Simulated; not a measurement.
A set of 12 reactions (ligand exchange), with CCSD(T)/CBS values in kJ/mol:

| reaction | ΔE |
| --- | --- |
| `BS[SiH](C)Cl` + `S[CH2][GeH3]` → `BS[CH2][GeH3]` + `C[SiH](S)Cl` | -15.6 |
| `SC[CH2][SnH3]` + `FCS` → `FC[S][SnH3]` + `CCS` | -82.2 |
| `C=C[N]([GeH3])[SiH2]Cl` + `O[SiH2]F` → `F[SiH2][O][GeH3]` + `C=CN[SiH2]Cl` | -23.7 |
| `CCOB(Cl)Cl` + H₂S → `SB(Cl)Cl` + `CCO` | 70.6 |
| `O[SiH2][O][GeH3]` + `N[SiH3]` → `[SiH3][NH][GeH3]` + `O[SiH2]O` | 25.8 |
| `C[N](C)[AlH][NH2]` + `BO` → `B[O][AlH][NH2]` + `CNC` | -52.7 |
| `[AlH2][BH]C[SeH]` + H₂Se → `[SeH][SeH]` + `C[BH][AlH2]` | -18.2 |
| `C#C[SiH2]CN` + PH₃ → `NC[SiH2]P` + `C#C` | 20.2 |
| `PO[AsH2]` + `O[SiH3]` → `[SiH3]OP` + `O[AsH2]` | -1.9 |
| `[SiH3][SiH]1NCS1` + `C=CNC` → `C=CN(C)[SiH3]` + `C1N[SiH2]S1` | -57.6 |
| `CC(Cl)B(F)F` + CH₃SH → `CSB(F)F` + `CCCl` | -67.0 |
| `BCC(O)[SiH3]` + `CNBN` → `BNBNC` + `CC(O)[SiH3]` | -122.0 |

Gas-phase electronic energies from the program, PBE0-D4/def2-TZVP geometries. CBS: MP2 limit from def2 TZ/QZ plus the TZ coupled-cluster correction, frozen cores. This one scheme is used for every species. Functionals use def2-TZVPP. B3LYP here is the variant with VWN-RPA as its local correlation; programs differ in this. Elements past krypton have def2 core potentials. For As, Ge, Se, Sn outer-core shells are correlated without core-valence functions, which leaves a few kJ/mol of doubt a bond. Scalar relativity is left out up to krypton. One conformer a species, not always the lowest. Close contacts that the SMILES don't draw, and that count in the energies: Se···Al 2.75 Å in `[AlH2][BH]C[SeH]`.

Question: Give the mean, mean absolute and largest difference (level minus CCSD(T)/CBS, kJ/mol) for: PBE-D4, r2SCAN-D4, PBE0-D4, ωB97X-V, B2PLYP, PBE, B3LYP, MP2/def2-TZVPP, SCS-MP2/def2-TZVPP, CCSD/def2-TZVPP, HF/def2-QZVPP, MP2/def2-QZVPP, SCS-MP2/def2-QZVPP, CCSD/CBS(def2). (Estimate.)

Answer: the program gave:
```
             level  mean  mean absolute  largest
            PBE-D4  -0.1            5.9     25.6
         r2SCAN-D4  -1.3            4.1     11.1
           PBE0-D4  -0.6            4.6     18.2
           ωB97X-V  -0.5            3.0     -9.2
            B2PLYP  -2.2            4.3    -13.6
               PBE  -1.3            7.0     27.8
             B3LYP  -3.6            7.2    -24.3
    MP2/def2-TZVPP   0.3            3.0    -10.7
SCS-MP2/def2-TZVPP  -0.2            3.0    -10.5
   CCSD/def2-TZVPP   0.4            2.6     -6.2
     HF/def2-QZVPP  -5.5           13.0    -34.0
    MP2/def2-QZVPP  -0.4            2.5    -10.9
SCS-MP2/def2-QZVPP  -1.0            2.9    -10.5
    CCSD/CBS(def2)  -0.7            1.9     -4.5
```

The largest T1 diagnostic in the set is 0.014, for `BO` (customary mark 0.02).

CCSD(T)/CBS is a level of theory with its own doubt, and the functionals carry their triple-zeta basis error, so these figures describe this set and don't rank the functionals.

Wall times of runs on species here (3 to 14 atoms): PBE-D4/def2-TZVPP single point (48 runs), 0.2 to 13 s each on 2 to 4 threads, plus one NVIDIA H100 GPU for one of the runs; wB97X-V/def2-TZVPP single point (48 runs), 0.45 to 55 s each on 2 to 4 threads, plus one NVIDIA H100 GPU for one of the runs; PBE0-D4/def2-TZVP relaxation (48 runs), 0.6 to 92 s each on 2 to 4 threads, plus one NVIDIA H100 GPU for 4 of the runs; PBE0-D4/def2-TZVP vibrational analysis (38 runs), 2.9 s to 3.8 min each on 2 to 4 threads, plus one NVIDIA H100 GPU for one of the runs. They ran on various AMD EPYC, Arm Neoverse and Intel Xeon processors (where recorded). Some hosts and some GPUs were shared, so the times are rough. The program was a development build.
